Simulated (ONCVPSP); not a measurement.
## Plane-wave convergence, ONCV potential for Cf

```json
{
 "Element": "Cf (Z = 98)",
 "Generator": "ONCVPSP 4.0.1",
 "Type": "optimised norm-conserving Vanderbilt (ONCV)",
 "Functional": "PBE",
 "Relativity": "fully relativistic",
 "Frozen core": "[Xe] 4f14 5d10",
 "Valence charge": "20",
 "Reference configuration": "5f10 6s2 6p6 7s1.75 7p0.25",
 "Partial waves": "6s+7s: rc 2.40 bohr, ncon 3, nbas 6, qcut 4.1 1/bohr, 2 projectors; 6p+7p: rc 2.70 bohr, ncon 5, nbas 9, qcut 4.1 1/bohr, 2 projectors; d scattering state at 0.07 Ha: rc 2.40 bohr, ncon 4, nbas 7, qcut 4 1/bohr, 2 projectors, debl 0.7 Ha; 5f: rc 1.55 bohr, ncon 3, nbas 8, qcut 11.3 1/bohr, 2 projectors, debl 1.8 Ha",
 "Local potential": "polynomial inside 1.10 bohr (lpopt 2, dvloc0 0 Ha)",
 "Core correction": "Teter function, fcfact 2.25, rcfact 1.75"
}
```

Open shells are filled in proportion to 2j + 1.

In the d channel the program set the typed energies aside and used 0.050, 0.750 Ha (j = l + 1/2; the other j can differ).

For each optimised wave give the share of its norm inside rc, the residual kinetic energy above qcut (Ha) and the cutoffs (Ha) for errors of 10, 1, 0.1 and 0.01 mHa per electron.

```json
{"wave": "6s", "norm inside rc": "0.985", "residual KE": "1.4e-05", "10 mHa": "3.2", "1 mHa": "4.2", "0.1 mHa": "5.5", "0.01 mHa": "12.2"}
{"wave": "7s", "norm inside rc": "0.109", "residual KE": "7.3e-05", "10 mHa": "2.5", "1 mHa": "4.0", "0.1 mHa": "8.1", "0.01 mHa": "21.5"}
{"wave": "6p j=3/2", "norm inside rc": "0.930", "residual KE": "2.7e-05", "10 mHa": "4.2", "1 mHa": "5.4", "0.1 mHa": "6.8", "0.01 mHa": "28.1"}
{"wave": "7p j=3/2", "norm inside rc": "0.025", "residual KE": "9.0e-06", "10 mHa": "2.4", "1 mHa": "3.9", "0.1 mHa": "5.2", "0.01 mHa": "8.1"}
{"wave": "6p j=1/2", "norm inside rc": "0.981", "residual KE": "1.8e-04", "10 mHa": "5.8", "1 mHa": "7.3", "0.1 mHa": "10.0", "0.01 mHa": "29.5"}
{"wave": "7p j=1/2", "norm inside rc": "0.054", "residual KE": "1.5e-05", "10 mHa": "3.8", "1 mHa": "5.8", "0.1 mHa": "7.2", "0.01 mHa": "9.5"}
{"wave": "d projector 1 j=5/2", "norm inside rc": "0.482", "residual KE": "2.7e-05", "10 mHa": "4.3", "1 mHa": "5.9", "0.1 mHa": "7.2", "0.01 mHa": "15.7"}
{"wave": "d projector 2 j=5/2", "norm inside rc": "0.252", "residual KE": "6.5e-05", "10 mHa": "4.7", "1 mHa": "6.3", "0.1 mHa": "7.7", "0.01 mHa": "16.4"}
{"wave": "d projector 1 j=3/2", "norm inside rc": "0.526", "residual KE": "6.9e-05", "10 mHa": "4.8", "1 mHa": "6.5", "0.1 mHa": "7.8", "0.01 mHa": "11.5"}
{"wave": "d projector 2 j=3/2", "norm inside rc": "0.246", "residual KE": "1.6e-04", "10 mHa": "5.1", "1 mHa": "6.8", "0.1 mHa": "8.8", "0.01 mHa": "16.4"}
{"wave": "5f j=7/2", "norm inside rc": "0.776", "residual KE": "1.2e-06", "10 mHa": "41.6", "1 mHa": "48.8", "0.1 mHa": "54.5", "0.01 mHa": "59.0"}
{"wave": "f projector 2 j=7/2", "norm inside rc": "0.148", "residual KE": "1.4e-06", "10 mHa": "41.2", "1 mHa": "49.2", "0.1 mHa": "55.5", "0.01 mHa": "60.1"}
{"wave": "5f j=5/2", "norm inside rc": "0.803", "residual KE": "8.7e-07", "10 mHa": "42.0", "1 mHa": "49.1", "0.1 mHa": "54.7", "0.01 mHa": "59.0"}
{"wave": "f projector 2 j=5/2", "norm inside rc": "0.145", "residual KE": "1.6e-06", "10 mHa": "41.5", "1 mHa": "49.5", "0.1 mHa": "55.7", "0.01 mHa": "60.3"}
```

The occupied waves need 49 Ha and 55 Ha for 1 and 0.1 mHa. Note: no bound ghost flagged; GHOST(+) flagged for s at 8.8 eV, p3/2 at 66.0 eV. 2 of 4 tests not solved or not reliable.

The ONCVPSP run behind this needed 12 s of wall time on one thread (processor not recorded).
